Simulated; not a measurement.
All-electron atom: the americium ion Am+ in [Rn] 5f7 7s1. Method: Dirac Kohn-Sham, HCTH/407, spin-unpolarised, spherical densities, point nucleus; open shells fill j = l - 1/2 first; computed with a radial shooting solver on a logarithmic mesh with Libxc functionals.

Radial electron density D(r) = 4 pi r^2 rho(r):

| r (bohr) | D(r) (e/bohr) |
|---|---|
| 0.0008551 | 22.84 |
| 0.001178 | 34.03 |
| 0.001622 | 49.54 |
| 0.002233 | 69.86 |
| 0.003051 | 93.63 |
| 0.004202 | 119.3 |
| 0.005786 | 140.6 |
| 0.007968 | 150.2 |
| 0.01097 | 144.7 |
| 0.01511 | 132.8 |
| 0.02081 | 135.7 |
| 0.02866 | 163.4 |
| 0.03947 | 185.4 |
| 0.05435 | 166.8 |
| 0.07485 | 151.3 |
| 0.1023 | 177.9 |
| 0.1408 | 159.4 |
| 0.1939 | 114.4 |
| 0.2671 | 132.4 |
| 0.3678 | 96.48 |
| 0.5065 | 48.65 |
| 0.6975 | 40.94 |
| 0.9605 | 25.21 |
| 1.323 | 14.14 |
| 1.822 | 7.160 |
| 2.489 | 2.383 |
| 3.427 | 0.6755 |
| 4.72 | 0.2207 |
| 6.5 | 0.04436 |
| 8.951 | 0.002137 |

D(r) has 4 maxima, at r = 0.00829, 0.0401, 0.113, 0.276 bohr, and minima at 0.0172, 0.0708, 0.199 bohr, inside which lie 2.08, 10.87, 30.24 electrons.

Cost: the run behind this needed 0.35 s (wall time) on one thread (processor not recorded).
